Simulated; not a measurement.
Saddle point of C3H10Cl3FOSiTi, closed shell (TiHCl₃O ([OH][Ti]([Cl])([Cl])[Cl]) + C₃H₉FSi (C[Si](C)(C)F) → TiCl₃F ([F][Ti]([Cl])([Cl])[Cl]) + C₃H₁₀OSi (C[Si](C)(C)O) (still joined by a long Ti–O bond); bonds formed: Si1–O7; dative contacts that become bonds: F2–Ti6; bonds broken: Si1–F2; bonds weakened to dative contacts: Ti6–O7), PBE0-D4/def2-TZVP structure:

| atom | x (Å) | y (Å) | z (Å) |
| --- | --- | --- | --- |
| Si1 | -0.3778 | -0.0272 | -0.4037 |
| F2 | 0.6088 | -1.3133 | 0.4990 |
| C3 | -0.1134 | 1.4654 | -1.5276 |
| C4 | -1.8451 | 0.1768 | 0.7222 |
| C5 | -0.7149 | -1.3646 | -1.6824 |
| Ti6 | 1.9012 | -0.5055 | 1.8146 |
| O7 | 0.9632 | 0.8203 | 0.8025 |
| Cl8 | 3.5537 | -1.6422 | 0.9616 |
| Cl9 | 0.9342 | -1.5127 | 3.4875 |
| Cl10 | 2.9929 | 1.1080 | 2.8518 |
| H11 | -0.1561 | 2.4251 | -1.0059 |
| H12 | 0.8522 | 1.4023 | -2.0378 |
| H13 | -0.8855 | 1.4695 | -2.3018 |
| H14 | -2.7640 | 0.1711 | 0.1286 |
| H15 | -1.8110 | 1.1113 | 1.2854 |
| H16 | -1.9063 | -0.6492 | 1.4352 |
| H17 | 0.1825 | -1.5845 | -2.2680 |
| H18 | -1.4832 | -1.0193 | -2.3801 |
| H19 | -1.0478 | -2.2984 | -1.2264 |
| H20 | 1.1163 | 1.7672 | 0.8453 |

Energies are electronic, without zero-point energy. Barriers and step energies count from the start structure reached by relaxing down the imaginary mode; all methods use the PBE0-D4 structures, on which another method's saddle can fall below an end. Basis: def2-TZVPP, with def2-QZVPP for the basis limit; cores frozen in the correlated methods. B3LYP uses VWN-RPA correlation. Extrapolation: Hartree–Fock as exp(−7.88 √X), correlation as X^−2.97.

| method | barrier (eV) | step energy (eV) |
| --- | --- | --- |
| SPW92 | 0.426 | -0.322 |
| PBE-D4 | 0.691 | -0.231 |
| BLYP-D4 | 0.814 | -0.186 |
| r2SCAN-D4 | 0.692 | -0.221 |
| B97M-V | 0.736 | -0.205 |
| PBE0-D4 | 0.740 | -0.220 |
| B3LYP-D4 | 0.840 | -0.177 |
| r2SCAN0-D4 | 0.735 | -0.210 |
| BHLYP-D4 | 0.879 | -0.176 |
| CAM-B3LYP-D4 | 0.816 | -0.186 |
| wB97X-V | ? | -0.207 |
| wB97M-V | ? | -0.201 |
| B2PLYP | 0.810 | -0.148 |
| PBE-QIDH | 0.727 | -0.202 |
| RPA on PBE | ? | -0.172 |
| HF | 1.095 | -0.124 |
| MP2 | 0.740 | -0.147 |
| CCSD | 0.777 | -0.177 |
| CCSD(T) | 0.715 | -0.183 |

Fill in the withheld barriers. (To be estimated.)

By the calculation: wB97M-V 0.720; wB97X-V 0.775; RPA on PBE 0.719 eV. Each is the energy of the saddle less that of the start structure, by the same method.

For comparison, the barrier by CCSD(T) at an estimated basis limit (MP2 extrapolated from triple and quadruple zeta, plus CCSD(T) − MP2 in triple zeta) is 0.700 eV.

T1 diagnostic: at most 0.021.

Ligand swaps between two centres remove the fluorinated layer in thermal atomic layer etching, and scramble precursors in the gas phase.

Labels in which every atom is bracketed show which atoms are joined, not bond orders.

For scale, one of the runs: CCSD(T)/def2-TZVPP, 527 basis functions, launched by `dft run in.yaml --threads 11 --pin off --events-out ev --progress --plain --max-ram 110592MiB --backend cuda --devices 0, --max-vram 75GiB`. The run took 51 s on 11 CPU threads of an AMD EPYC 7R13 and one NVIDIA H100 (shared host), with 1.3 GiB of host memory at its peak.
